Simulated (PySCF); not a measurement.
Several orderings of computed values.

Each SMILES stands for a single optimised conformer of the isolated species, non-relativistic unless stated; the electronic structure was computed with PySCF and density fitting.

The conformers computed, where there is a choice (atom-mapped SMILES and torsion angles):
- `[CH3:1][C@@:2]([F:3])([SiH3:4])[C:5]([F:6])([F:7])[F:8]`: C1–C2–C5–F6 178°
- `[CH3:1]/[CH:2]=[N:3]/[CH2:4][C:5]([F:6])([F:7])[F:8]`: C2–N3–C4–C5 110°, N3–C4–C5–F6 -63°
- `[CH3:1][Si@H:2]([F:3])[CH2:4][C:5]([F:6])([F:7])[F:8]`: C1–Si2–C4–C5 -71°, Si2–C4–C5–F6 -57°
- `[CH2:1]=[CH:2][PH+:3]([CH3:4])[CH3:5]`: C1–C2–P3–C4 -119°
- `[F:1][CH2:2][SiH2:3][CH2:4][C:5]([F:6])([F:7])[F:8]`: F1–C2–Si3–C4 -58°, C2–Si3–C4–C5 -179°, Si3–C4–C5–F6 -59°
- `[CH3:1][CH:2]([CH3:3])[NH:4][NH:5][C:6]([CH3:7])([CH3:8])[CH3:9]`: C1–C2–N4–N5 -167°, C2–N4–N5–C6 144°, N4–N5–C6–C7 -178°
- `[CH3:1][CH2:2][C@@H:3]1[CH:4]=[C:5]([C:6]([F:7])([F:8])[F:9])[C:10]1=[O:11]`: C1–C2–C3–C4 47°, C4–C5–C6–F7 -119°

Question: Rank by HOMO energy, lowest first (B3LYP/def2-SVPD at GFN2-xTB geometries).
A. `C[Si@H](F)CC(F)(F)F`
B. `C([SiH2]CF)C(F)(F)F`
C. `C/C=N/CC(F)(F)F`
D. `[PH2+]1[C@H](C)CC1`
E. `C=C[PH+](C)C`
F. `C[P+]1(C)CC1`
G. `C(F)(F)(F)[C@@](C)([SiH3])F`

Answer: D (-13.96 eV), F (-13.35 eV), E (-12.92 eV), A (-9.22 eV), G (-8.87 eV), B (-8.70 eV), C (-7.50 eV).

Question: Rank by lowest triplet excitation (Tamm–Dancoff), lowest first (TDA B3LYP/def2-SVPD at GFN2-xTB geometries).
A. `C/C=N/CC(F)(F)F`
B. `C[Si@H](F)CC(F)(F)F`
C. `C[C@@H]1CC[PH2+]1`
D. `FC[SiH2]CC(F)(F)F`

Answer: A (4.36 eV), C (6.39 eV), D (7.23 eV), B (7.75 eV).

Question: Rank by HOMO–LUMO gap, lowest first (B3LYP/def2-SVPD at GFN2-xTB geometries).
A. `FC[SiH2]CC(F)(F)F`
B. `C/C=N/CC(F)(F)F`
C. `C1C[C@H]([PH2+]1)C`
D. `C[Si@H](F)CC(F)(F)F`

Answer: B (6.68 eV), C (8.08 eV), A (8.73 eV), D (9.26 eV).

By how much do the two ends of that ranking differ?

By 2.58 eV, between `C[Si@H](F)CC(F)(F)F` and `C/C=N/CC(F)(F)F`.

Question: Rank by electronic spatial extent ⟨r²⟩ about the centre of nuclear charge, highest first (B3LYP/def2-SVPD at GFN2-xTB geometries).
A. `C/C=N/CC(F)(F)F`
B. `C[PH+](C=C)C`
C. `C[C@@](F)([SiH3])C(F)(F)F`
D. `C[C@@H]1CC[PH2+]1`

Answer: A (1136 bohr²), C (1034 bohr²), B (636 bohr²), D (546 bohr²).

Question: Rank by smallest rotational constant, lowest first (GFN2-xTB).
A. `CC(C)NNC(C)(C)C`
B. `C[P+]1(C)CC1`
C. `C/C=N/CC(F)(F)F`
D. `C[C@@](F)([SiH3])C(F)(F)F`
E. `C[Si@H](F)CC(F)(F)F`
F. `CC[C@@H]1C=C(C(F)(F)F)C1=O`

Answer: F (0.658 GHz), A (0.770 GHz), E (0.876 GHz), C (1.052 GHz), D (1.309 GHz), B (2.677 GHz).

Give the two extremes of that set in cm⁻¹.

`CC[C@@H]1C=C(C(F)(F)F)C1=O`: 0.0220 cm⁻¹; `C[P+]1(C)CC1`: 0.0893 cm⁻¹.

Question: Rank by lowest singlet excitation, lowest first (TDDFT B3LYP/def2-SVPD at GFN2-xTB geometries).
A. `C/C=N/CC(F)(F)F`
B. `C[C@@H]1CC[PH2+]1`
C. `C[Si@H](F)CC(F)(F)F`
D. `C[C@@](F)([SiH3])C(F)(F)F`
E. `FC[SiH2]CC(F)(F)F`

Answer: A (5.11 eV), B (7.03 eV), E (7.68 eV), D (7.82 eV), C (8.10 eV).

Time and hardware: 9 timed runs behind this (inputs of 14 to 27 atoms) took 26 s to 2.1 min of wall time each (median 81 s), on one thread of various Arm Neoverse and Intel Xeon processors (where recorded). Some hosts were shared with other jobs, which can slow a run.
